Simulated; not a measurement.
# Molecular dynamics of BH$_{10}$NOSi$_{3}$

Input file:

```yaml
crystal:
  periodic: [false, false, false]
  atoms:
    - { symbol: B, position_ang: [-1.354094, -1.693072, 0.998734] }
    - { symbol: Si, position_ang: [-0.439518, -0.899691, -0.520824] }
    - { symbol: Si, position_ang: [1.767487, -1.327012, -0.381137] }
    - { symbol: Si, position_ang: [-0.486687, 1.422306, -0.490667] }
    - { symbol: "N", position_ang: [0.641785, 2.239471, 0.619283] }
    - { symbol: O, position_ang: [-2.04561, 2.035575, -0.027217] }
    - { symbol: H, position_ang: [-0.956116, -1.551386, 2.08411] }
    - { symbol: H, position_ang: [-2.483447, -2.033093, 0.871387] }
    - { symbol: H, position_ang: [-0.922989, -1.1968, -1.858245] }
    - { symbol: H, position_ang: [2.376655, -2.67665, -0.523305] }
    - { symbol: H, position_ang: [2.270742, -0.741106, 0.882295] }
    - { symbol: H, position_ang: [2.431824, -0.547627, -1.351684] }
    - { symbol: H, position_ang: [-0.067207, 1.765238, -1.868897] }
    - { symbol: H, position_ang: [0.439075, 1.992737, 1.631308] }
    - { symbol: H, position_ang: [1.570922, 1.708941, 0.467946] }
    - { symbol: H, position_ang: [-2.613545, 1.946805, -0.890467] }
basis:
  gaussian: { orbitals: STO-3G }
hamiltonian:
  xc: pbe
  dispersion: d4
md:
  timestep: 1.0
  n_steps: 250
  ensemble: nve
  temperature: 50.0
  initial_velocities: maxwell_boltzmann
  seed: 99393
  masses: [{ species: H, mass: 2.014 }]
scf:
  lower_state_search: "off"
```

Command:

```bash
$ dft run input.yaml --threads 1 --pin off --max-ram 2048MiB --backend cpu --events-out ev --progress --plain --runs-dir out
```

It goes on from the last frame of an earlier run, with new velocities.

Output, in part (step lines, the closing report, with atoms numbered from 0):

```
md step     0: t =     0.00 fs  T =    50.0 K  F+E_penalty+E_count = -27659.87258419 eV  E_kin = 0.090482 eV  conserved = -27659.78210219 eV  (15 SCF iters)
md step     1: t =     1.00 fs  T =    54.5 K  F+E_penalty+E_count = -27659.88088238 eV  E_kin = 0.098550 eV  conserved = -27659.78233203 eV  (14 SCF iters)
[... lines left out ...]
Total energy: -27659.97262366 eV, -1016.4852453168 hartree
Atom 0 at    -1.295206    -1.444607     1.088630 Å, force    -0.752098     0.203279    -1.439577 eV/Å
Atom 1 at    -0.335138    -0.878386    -0.509533 Å, force     0.593790     0.354479     0.519535 eV/Å
Atom 2 at     1.852513    -1.543100    -0.513976 Å, force    -0.611177     0.896423    -0.252239 eV/Å
Atom 3 at    -0.510336     1.488579    -0.442719 Å, force     0.327039    -0.345996     0.633979 eV/Å
Atom 4 at     0.398874     2.387288     0.876230 Å, force    -0.268237    -0.536125    -0.363799 eV/Å
Atom 5 at    -2.139190     2.049637    -0.220497 Å, force     0.066035    -0.026227     0.117216 eV/Å
Atom 6 at    -0.903749    -1.365185     2.175410 Å, force     0.383622    -0.011117     0.568560 eV/Å
Atom 7 at    -2.445659    -1.706653     0.933249 Å, force     0.248059    -0.116402     0.283000 eV/Å
Atom 8 at    -0.899500    -1.371572    -1.775452 Å, force    -0.118340     0.195922     0.287870 eV/Å
Atom 9 at     1.830179    -2.969336    -0.539366 Å, force     0.215466    -0.763445    -0.004334 eV/Å
Atom 10 at     2.604176    -1.101568     0.642474 Å, force     0.015822     0.030638     0.198110 eV/Å
Atom 11 at     2.575667    -1.067643    -1.688519 Å, force    -0.060975    -0.061783     0.025764 eV/Å
Atom 12 at     0.052164     1.998776    -1.685794 Å, force     0.147141     0.126183    -0.279123 eV/Å
Atom 13 at     0.303102     1.831293     1.782738 Å, force    -0.139847     0.090556    -0.049756 eV/Å
Atom 14 at     1.454217     2.306373     0.709996 Å, force    -0.307020    -0.061399    -0.265364 eV/Å
Atom 15 at    -2.719421     1.431263    -0.818078 Å, force     0.260721     0.025013     0.020157 eV/Å
Dipole moment:     0.173309    -0.250973    -0.218125 e Å
```

The steps, from the saved trajectory:

```
time (fs)  T (K)  potential energy less start (eV)  conserved less start (meV/atom)
        0     50                             0.000                             0.00
        8    111                            -0.111                            -0.04
       16    101                            -0.093                            -0.03
       24     71                            -0.039                            -0.03
       32    120                            -0.128                            -0.08
       40    102                            -0.095                            -0.07
       48    101                            -0.095                            -0.10
       56    135                            -0.156                            -0.11
       64    123                            -0.134                            -0.10
       72     97                            -0.086                            -0.09
       80     98                            -0.088                            -0.03
       88    106                            -0.102                            -0.02
       96     78                            -0.052                             0.00
      104     87                            -0.066                             0.00
      112     89                            -0.071                             0.00
      120    118                            -0.125                            -0.07
      128    121                            -0.130                            -0.08
      136    137                            -0.158                            -0.11
      144    124                            -0.136                            -0.12
      152    113                            -0.115                            -0.09
      160    149                            -0.180                            -0.08
      168     95                            -0.082                            -0.02
      176     64                            -0.025                             0.02
      184    104                            -0.098                            -0.01
      192     87                            -0.067                             0.02
      200     96                            -0.083                             0.00
      208    108                            -0.107                            -0.06
      216     99                            -0.091                            -0.06
      224    104                            -0.099                            -0.08
      232    155                            -0.191                            -0.12
      240    105                            -0.100                            -0.06
      248     98                            -0.088                            -0.07
```

All steps were run. The conserved energy stayed within 0.13 meV per atom of its start (net change -0.082 meV per atom), so the integration is sound. The kinetic energy rose, since the run started high on the potential surface and went downhill. A run of 0.25 ps of so small a system gives no equilibrium averages. Limits of this set-up: minimal basis.

The same pairs are bonded in the first frame and the last. Pairs count as bonded within 1.25 times the sum of covalent radii (0.12 Å more for H–H).

Last frame:

```xyz
16
Properties=species:S:1:pos:R:3
B -1.295 -1.445 1.089
Si -0.335 -0.878 -0.509
Si 1.853 -1.543 -0.514
Si -0.510 1.489 -0.443
N 0.399 2.387 0.876
O -2.139 2.050 -0.221
H -0.904 -1.365 2.175
H -2.446 -1.707 0.933
H -0.899 -1.372 -1.776
H 1.830 -2.969 -0.539
H 2.604 -1.102 0.642
H 2.576 -1.068 -1.688
H 0.052 1.999 -1.686
H 0.303 1.831 1.783
H 1.454 2.306 0.710
H -2.719 1.431 -0.818
```

Run time: 6.9 min on 1 thread of Intel(R) Xeon(R) 6975P-C (Granite Rapids), with other jobs on the host, peak memory 0.11 GiB.
